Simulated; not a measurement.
Results of a calculation; reference values are marked as such.
Species: Ba3+. Configuration: [Kr] 4d10 5s1 5p5 6p1 (not the ground configuration). Code: a radial shooting solver on a logarithmic mesh with Libxc functionals. Model: Dirac Kohn-Sham, SOGGA, spin-unpolarised, spherical densities, point nucleus; open shells fill j = l - 1/2 first.

Unscreened Slater integrals over Kohn-Sham orbitals (eV). Large and small components are both included. Empty in this configuration: 6p3/2.

| integral | value |
|---|---|
| F0(6p1/2,6p1/2) | 6.2862 |
| F0(6p1/2,5p3/2) | 7.7145 |
| G2(6p1/2,5p3/2) | 0.62926 |
| F0(6p1/2,5p1/2) | 7.7551 |
| G0(6p1/2,5p1/2) | 0.44910 |
| F0(6p1/2,5s1/2) | 7.8589 |
| G1(6p1/2,5s1/2) | 0.69715 |
| F0(6p1/2,6p3/2) | 6.1999 |
| G2(6p1/2,6p3/2) | 3.4120 |
| F0(5p3/2,5p3/2) | 13.572 |
| F2(5p3/2,5p3/2) | 7.3898 |
| F0(5p3/2,5p1/2) | 13.813 |
| G2(5p3/2,5p1/2) | 7.4791 |
| F0(5p3/2,5s1/2) | 14.421 |
| G1(5p3/2,5s1/2) | 9.6532 |
| F0(5p3/2,6p3/2) | 7.5375 |
| F2(5p3/2,6p3/2) | 2.2661 |
| G0(5p3/2,6p3/2) | 0.44041 |
| G2(5p3/2,6p3/2) | 0.61848 |
| F0(5p1/2,5p1/2) | 14.072 |
| F0(5p1/2,5s1/2) | 14.731 |
| G1(5p1/2,5s1/2) | 10.124 |
| F0(5p1/2,6p3/2) | 7.5763 |
| G2(5p1/2,6p3/2) | 0.62683 |
| F0(5s1/2,5s1/2) | 15.522 |
| F0(5s1/2,6p3/2) | 7.6756 |
| G1(5s1/2,6p3/2) | 0.73582 |
| F0(6p3/2,6p3/2) | 6.1189 |
| F2(6p3/2,6p3/2) | 3.3847 |

Timing: the run behind this took 0.2 s of wall time on one thread (processor not recorded).
